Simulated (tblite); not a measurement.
Species: CH8Ge2NP.
Numbering: `[CH2:1]1[NH:2][GeH2:3][PH:4][GeH2:5]1` (hydrogens: H6, H7 on C1; H8 on N2; H9, H10 on Ge3; H11 on P4; H12, H13 on Ge5)

Computed with GFN2-xTB (tblite), gas phase: L-BFGS steps from a force-field or distance-geometry start until the largest atomic force falls under 0.01 eV/Å.

Step 17: E = -422.1448 eV
```
atom  x, y, z in Å  |  force x, y, z in eV/Å
C1      0.7416   -1.1398   -0.1177    0.028   0.025   0.006
N2     -0.6873   -1.0504   -0.3261   -0.022   0.028  -0.035
Ge3    -1.6175    0.2457    0.5654   -0.019  -0.027  -0.029
P4     -0.2308    2.0963    0.4664    0.006   0.092   0.019
Ge5     1.4925    0.7164   -0.2392    0.020  -0.005  -0.019
H6      1.0029   -1.5480    0.8686    0.035  -0.035   0.036
H7      1.1976   -1.7947   -0.8626   -0.006   0.024  -0.095
H8     -1.1294   -1.9547   -0.4028   -0.001  -0.070   0.042
H9     -2.9670    0.2967   -0.1217    0.046  -0.002  -0.007
H10    -1.9067   -0.1694    2.0085   -0.016   0.059   0.014
H11    -0.6214    2.4094   -0.8316    0.013  -0.057   0.029
H12     2.7406    0.8416    0.6121   -0.057  -0.013   0.022
H13     1.9805    1.0514   -1.6368   -0.029  -0.019   0.018
```

Step 18: E = -422.1462 eV
```
atom  x, y, z in Å  |  force x, y, z in eV/Å
C1      0.7407   -1.1403   -0.1191    0.064   0.050   0.004
N2     -0.6875   -1.0508   -0.3217   -0.020   0.042  -0.041
Ge3    -1.6168    0.2466    0.5657   -0.036  -0.018   0.020
P4     -0.2305    2.1004    0.4683    0.018   0.035   0.022
Ge5     1.4923    0.7167   -0.2394    0.024   0.008  -0.011
H6      1.0067   -1.5515    0.8640    0.037  -0.038   0.055
H7      1.1951   -1.7916   -0.8674   -0.001   0.013  -0.109
H8     -1.1276   -1.9548   -0.4031   -0.028  -0.090   0.043
H9     -2.9651    0.2893   -0.1239    0.041   0.008  -0.011
H10    -1.9146   -0.1606    2.0130   -0.001   0.060  -0.020
H11    -0.6207    2.4052   -0.8298    0.003  -0.034  -0.004
H12     2.7404    0.8415    0.6141   -0.064  -0.015   0.012
H13     1.9834    1.0504   -1.6383   -0.038  -0.021   0.039
```

Step 19: E = -422.1478 eV
```
atom  x, y, z in Å  |  force x, y, z in eV/Å
C1      0.7405   -1.1400   -0.1213    0.080   0.049   0.000
N2     -0.6882   -1.0514   -0.3188   -0.002   0.037  -0.037
Ge3    -1.6163    0.2469    0.5664   -0.031   0.006   0.067
P4     -0.2297    2.1051    0.4708    0.023  -0.039   0.017
Ge5     1.4928    0.7172   -0.2396    0.007   0.024   0.009
H6      1.0098   -1.5559    0.8592    0.040  -0.033   0.046
H7      1.1931   -1.7868   -0.8750   -0.004   0.012  -0.099
H8     -1.1253   -1.9568   -0.4008   -0.043  -0.083   0.047
H9     -2.9615    0.2823   -0.1272    0.023   0.018  -0.018
H10    -1.9227   -0.1494    2.0184    0.012   0.054  -0.052
H11    -0.6198    2.3995   -0.8279   -0.006  -0.008  -0.034
H12     2.7386    0.8409    0.6182   -0.061  -0.016   0.000
H13     1.9843    1.0488   -1.6400   -0.038  -0.019   0.055
```

Step 20: E = -422.1495 eV
```
atom  x, y, z in Å  |  force x, y, z in eV/Å
C1      0.7414   -1.1387   -0.1240    0.065   0.022  -0.006
N2     -0.6889   -1.0524   -0.3186    0.020   0.015  -0.020
Ge3    -1.6155    0.2468    0.5678   -0.008   0.029   0.086
P4     -0.2285    2.1089    0.4735    0.016  -0.099  -0.003
Ge5     1.4934    0.7183   -0.2395   -0.022   0.032   0.032
H6      1.0114   -1.5607    0.8546    0.047  -0.022   0.012
H7      1.1923   -1.7805   -0.8845   -0.010   0.017  -0.066
H8     -1.1227   -1.9609   -0.3952   -0.038  -0.043   0.051
H9     -2.9564    0.2779   -0.1310   -0.001   0.027  -0.024
H10    -1.9291   -0.1375    2.0231    0.019   0.040  -0.069
H11    -0.6187    2.3932   -0.8267   -0.011   0.014  -0.045
H12     2.7347    0.8397    0.6244   -0.048  -0.016  -0.012
H13     1.9822    1.0464   -1.6415   -0.029  -0.015   0.064
```

Problem. Estimate the geometry and energy of step 21. (The exact step hangs on the optimiser's Hessian estimate; all steps are aligned on step 20, rigid shifts and turns removed.)

Solution. E = -422.1510 eV, largest force 0.117 eV/Å
```
atom  x, y, z in Å  |  force x, y, z in eV/Å
C1      0.7432   -1.1371   -0.1267    0.026  -0.013  -0.010
N2     -0.6892   -1.0535   -0.3208    0.030  -0.011   0.009
Ge3    -1.6146    0.2465    0.5699    0.015   0.032   0.058
P4     -0.2273    2.1099    0.4753   -0.003  -0.114  -0.027
Ge5     1.4935    0.7197   -0.2386   -0.044   0.023   0.045
H6      1.0117   -1.5646    0.8512    0.055  -0.011  -0.030
H7      1.1927   -1.7742   -0.8934   -0.014   0.023  -0.027
H8     -1.1207   -1.9657   -0.3875   -0.016   0.014   0.054
H9     -2.9515    0.2771   -0.1346   -0.015   0.032  -0.021
H10    -1.9323   -0.1278    2.0256    0.017   0.021  -0.060
H11    -0.6179    2.3881   -0.8266   -0.009   0.023  -0.034
H12     2.7299    0.8382    0.6306   -0.028  -0.012  -0.019
H13     1.9780    1.0439   -1.6420   -0.014  -0.007   0.065
```

The energy changes by -0.0014 eV. The first-order estimate −F·Δx gives -0.0020 eV and the mean of the old and new forces, exact on a quadratic surface, -0.0014 eV. The step makes an angle of 68° with the force vector and moves no atom by more than 0.011 Å.

The cost below is that of the whole relaxation. Time: 0.59 s. Hardware: one thread of an Arm Neoverse V1, no GPU, on a shared host.
